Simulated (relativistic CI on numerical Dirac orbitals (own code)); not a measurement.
Slater and spin-orbit integrals, No XLVII

Method of calculation: Dirac-Coulomb-Breit CI, orbitals from a KLI potential per configuration, model QED (radiative potential, 1s self-energy scaled to tabulated hydrogen-like ionisation energies), unscaled Slater integrals (own radial code, finite nucleus).

Slater integrals F^k, G^k are unscaled and averaged over j, outside the closed core [Ar] 3d10; ζ comes from projecting the Hamiltonian with its Breit term on Σ l·s of the shell.

- 4s2 4p6 4d10 4f10: F^2(4f,4f) = 388660, F^4(4f,4f) = 254180, F^6(4f,4f) = 186160, ζ(4f) = 53597 cm⁻¹; <r>(4f) = 0.2719, <r^2>(4f) = 0.08432 (bohr units).
- 4s2 4p6 4d9 4f11: ζ(4d) = 262280, F^2(4f,4f) = 388140, F^4(4f,4f) = 253820, F^6(4f,4f) = 185890, F^2(4d,4f) = 345980, F^4(4d,4f) = 224530, G^1(4d,4f) = 354380, G^3(4d,4f) = 244020, G^5(4d,4f) = 179150, ζ(4f) = 53276 cm⁻¹; <r>(4d) = 0.2903, <r^2>(4d) = 0.09657, <r>(4f) = 0.2722, <r^2>(4f) = 0.08451 (bohr units).
- 4s2 4p6 4d10 4f9 5s: F^2(4f,4f) = 391070, F^4(4f,4f) = 255850, F^6(4f,4f) = 187420, ζ(4f) = 54352, G^3(4f,5s) = 54000 cm⁻¹; <r>(4f) = 0.2705, <r^2>(4f) = 0.08342, <r>(5s) = 0.4793, <r^2>(5s) = 0.2567 (bohr units).

Averages of the first 10 configurations, taken without configuration mixing, which lowers the lowest level and can move excited configurations by several eV; other configurations of the list can lie among them:

| Configuration | Parity | States | Average energy above the lowest level (eV) |
| --- | --- | --- | --- |
| 4s2 4p6 4d10 4f10 | even | 1001 | 55.1 |
| 4s2 4p6 4d9 4f11 | odd | 3640 | 504.7 |
| 4s2 4p6 4d10 4f9 5s | odd | 4004 | 443.1 |
| 4s2 4p6 4d8 4f12 | even | 4095 | 958.1 |
| 4s2 4p5 4d10 4f11 | even | 2184 | 1022.9 |
| 4s2 4p6 4d10 4f8 5s2 | even | 3003 | 847.4 |
| 4s2 4p4 4d10 4f12 | even | 1365 | 1991.9 |
| 4s 4p6 4d10 4f11 | odd | 728 | 1528.8 |
| 4s2 4p5 4d9 4f12 | odd | 5460 | 1472.6 |
| 4p6 4d10 4f12 | even | 91 | 3006.8 |

Run time: the calculation behind this took 2.5 s of wall time on one thread (processor not recorded).
